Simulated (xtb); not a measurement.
xtb input (GFN2-xTB):

```bash
xtb mol.xyz --gfn 2 --sp --chrg -1 --uhf 1
```
mol.xyz:
```
3

F     -1.46765236    -0.29091169     0.03213502
C     -0.59791644     0.67053518    -0.01923397
Cl     0.98802176    -0.08264740    -0.01022420
```

End of the output:

```
         :::::::::::::::::::::::::::::::::::::::::::::::::::::
         ::                     SUMMARY                     ::
         :::::::::::::::::::::::::::::::::::::::::::::::::::::
         :: total energy             -11.492929346597 Eh    ::
         :: gradient norm              0.156340084432 Eh/a0 ::
         :: HOMO-LUMO gap              3.960010239357 eV    ::
         ::.................................................::
         :: SCC energy               -11.512855229639 Eh    ::
         :: -> isotropic ES            0.148649521561 Eh    ::
         :: -> anisotropic ES         -0.010345345921 Eh    ::
         :: -> anisotropic XC         -0.008340546697 Eh    ::
         :: -> dispersion             -0.001214752757 Eh    ::
         :: repulsion energy           0.019925883042 Eh    ::
         :: add. restraining           0.000000000000 Eh    ::
         :: total charge              -1.000000000000 e     ::
         :::::::::::::::::::::::::::::::::::::::::::::::::::::

           -------------------------------------------------
          |                Property Printout                |
           -------------------------------------------------

    * Orbital Energies and Occupations

         #    Occupation            Energy/Eh            Energy/eV
      -------------------------------------------------------------
         1        2.0000           -0.8320036             -22.6400
         2        2.0000           -0.5691568             -15.4875
         3        2.0000           -0.3325099              -9.0481
         4        2.0000           -0.2765563              -7.5255
         5        2.0000           -0.2698970              -7.3443
         6        2.0000           -0.2469797              -6.7207
         7        2.0000           -0.2048727              -5.5749
         8        2.0000           -0.1968115              -5.3555
         9        2.0000           -0.1161082              -3.1595
        10        1.0000           -0.0061717              -0.1679 (HOMO)
        11                          0.1393560               3.7921 (LUMO)
Note: The following floating-point exceptions are signalling: IEEE_UNDERFLOW_FLAG IEEE_DENORMAL
normal termination of xtb
        12                          0.2646453               7.2014
        13                          0.2658145               7.2332
        14                          0.2683757               7.3029
        15                          0.2783044               7.5730
        16                          0.4230318              11.5113
        17                          0.5182190              14.1015
      -------------------------------------------------------------
                  HL-Gap            0.1455277 Eh            3.9600 eV
             Fermi-level            0.0027261 Eh            0.0742 eV

     #   Z          covCN         q      C6AA      α(0)
     1   9 F        0.852    -0.301    12.327     4.148
     2   6 C        1.674    -0.208    37.717     9.957
     3  17 Cl       0.956    -0.491   115.440    16.438

 Mol. C6AA /au·bohr⁶  :        411.630788
 Mol. C8AA /au·bohr⁸  :      13567.560255
 Mol. α(0) /au        :         30.542332

Wiberg/Mayer (AO) data.
largest (>0.10) Wiberg bond orders for each atom

 ---------------------------------------------------------------------------
     #   Z sym  total        # sym  WBO       # sym  WBO       # sym  WBO
 ---------------------------------------------------------------------------
     1   9 F    1.061 --     2 C    1.022
     2   6 C    1.890 --     1 F    1.022     3 Cl   0.868
     3  17 Cl   0.906 --     2 C    0.868
 ---------------------------------------------------------------------------

Topologies differ in total number of bonds
Writing topology from bond orders to xtbtopo.mol

molecular dipole:
                 x           y           z       tot (Debye)
 q only:        0.152      -0.021      -0.001
   full:       -0.019      -0.421       0.018       1.073
molecular quadrupole (traceless):
                xx          xy          yy          xz          yz          zz
 q only:       -4.074      -0.027       1.711       0.090       0.027       2.363
  q+dip:       -5.089       0.961       0.718       0.091       0.137       4.371
   full:       -4.475       0.854       0.408       0.083       0.138       4.067

           -------------------------------------------------
          | TOTAL ENERGY              -11.492929346597 Eh   |
          | GRADIENT NORM               0.156340084432 Eh/α |
          | HOMO-LUMO GAP               3.960010239357 eV   |
           -------------------------------------------------

------------------------------------------------------------------------
------------------------------------------------------------------------
 total:
 SCF:
```
